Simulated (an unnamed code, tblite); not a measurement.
Forces on the cluster C₈S⁺ at its PBE0-D4/def2-SVP geometry. Total charge 1; doublet.

The xTB rows come from tblite. At PBE-D4/def2-TZVP the charge 1 doublet is spin-contaminated (final ⟨S²⟩ up to 1.04, 0.75 for a pure state). Another isomer (doublet) lies 5.00 eV lower at PBE0-D4/def2-TZVP; other spin states weren't run for this one.

GFN1-xTB (tblite), largest force 3.06 eV/Å:

```xyz
9
positions Å, forces eV/Å
S    -0.031   -0.177   -1.667   -0.067   -0.039   -0.088
C     2.177   -3.998    1.526   -1.732    1.893   -1.617
C    -1.078    2.147   -0.327    0.253   -0.555   -0.216
C    -0.603    1.091   -0.802   -0.265    0.794    0.232
C     0.971   -2.219    0.100   -0.245    0.506   -0.319
C     1.428   -3.218    0.834    1.702   -1.951    1.628
C    -1.768    4.407    0.706    0.453   -2.763   -1.166
C    -1.601    3.238    0.202   -0.517    2.778    1.171
C     0.505   -1.271   -0.571    0.419   -0.663    0.375
```

GFN2-xTB (tblite), largest force 3.49 eV/Å:

```
S -0.075 -0.090 -0.573
C -1.977 2.193 -1.855
C 0.360 -0.750 -0.339
C -0.323 0.987 0.711
C -0.316 0.691 -0.480
C 1.841 -2.093 1.740
C 0.542 -3.175 -1.334
C -0.545 2.990 1.248
C 0.493 -0.752 0.882
```

PBE-D4/def2-TZVP (unnamed code), largest force 0.73 eV/Å:

```
S -0.031 0.010 0.251
C -0.151 0.203 -0.085
C -0.224 0.598 0.348
C 0.174 -0.406 -0.228
C 0.288 -0.491 0.456
C 0.004 0.052 -0.206
C 0.064 -0.256 -0.041
C 0.058 -0.062 -0.193
C -0.182 0.352 -0.302
```

Wall times with 9 atoms in the input: PBE-D4/def2-TZVP single point in the unnamed code, 12 s on 4 threads, on Arm Neoverse V2. The hosts were shared with other jobs. The unnamed code was a development build.
